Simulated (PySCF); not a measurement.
**Core-level binding energies of `CN(C)c1cnns1`**

C4H7N3S.
Structure used (PBE0-D3(BJ)/def2-SVP), in Å, numbered top down from 1:
```xyz
15
C4H7N3S angstrom
C     -0.7139   -0.8590   -2.0272
N      0.0583    0.0877   -1.2613
C     -0.4260    1.4387   -1.1281
C      1.3693   -0.1805   -1.0446
C      2.0702   -1.3523   -1.3303
N      3.3672   -1.3142   -0.9547
N      3.7834   -0.2536   -0.4249
S      2.4782    0.9225   -0.3279
H     -0.4222   -0.8815   -3.0944
H     -1.7776   -0.5953   -1.9617
H     -0.5931   -1.8725   -1.6164
H     -1.5209    1.4292   -1.0379
H     -0.1493    2.0813   -1.9859
H     -0.0174    1.8947   -0.2129
H      1.6701   -2.2456   -1.8055
```

Method: delta-SCF UKS SCAN, pcX-2 on the ionised atom, pcseg-1 elsewhere, spin-free X2C (PySCF). Binding energies are ΔSCF values: E(core-ionised, relaxed orbitals) − E(ground state) at a fixed geometry, referred to the vacuum level.

Problem. Give the core binding energies atom by atom.

Solution. 
```csv
atom(s),environment,level,binding energy (eV),above the level's lowest (eV),count
C5,aromatic CH next to a ring nitrogen,C 1s,290.73,0.00,1
C4,aromatic carbon bearing nitrogen,C 1s,292.33,+1.60,1
C1/C3,N-methyl carbon,C 1s,292.34,+1.61,2
N7,pyridine-type nitrogen,N 1s,405.13,0.00,1
N6,pyridine-type nitrogen,N 1s,405.52,+0.39,1
N2,aniline-type nitrogen,N 1s,406.12,+0.99,1
S8,ring sulfur,S 1s,2477.70,0.00,1
```

Lowest listed C 1s: C5, bonded to N (aromatic in the SMILES), C (aromatic in the SMILES) and H. Highest, 1.61 eV above it: C1/C3, bonded to N and 3 H. Summing the Pauling electronegativity differences to the bonded atoms, each weighted by its formal bond order, gives +0.39 for the lowest site and -0.56 for the highest; the largest sum, +0.54, belongs to C4, 0.01 eV below the top. The smallest sum, -0.56, belongs to C1/C3, 1.61 eV above the lowest. The values 292.33 and 292.34 eV lie too close for their order to be trusted.

Lowest listed N 1s: N7, bonded to N (aromatic in the SMILES) and S (aromatic in the SMILES). Highest, 0.99 eV above it: N2, bonded to 3 C. The widest gap between neighbouring values is 0.60 eV, between 405.52 and 406.12 eV.

Problem. Which photon energy gives electrons from N 1s of N7 a kinetic energy of 20 eV, and what is their de Broglie wavelength?

Solution. hν = 405.13 + 20 = 425.13 eV, recoil neglected; λ = 12.264 Å/√(E/eV) = 2.74 Å.

One atom of each set of topologically equivalent atoms was ionised and stands for the set; in this conformer not all members are related by symmetry, and their own values weren't computed. Not every level is listed. Isolated species at its PBE0-D3(BJ)/def2-SVP geometry, gas phase.

Time and hardware: the PySCF run behind this (15 atoms in its input) took 2.2 min (wall time) on one thread of Intel Xeon Platinum 8259CL, with a peak memory of 0.59 GiB. The host was shared with other jobs, which can slow a run.
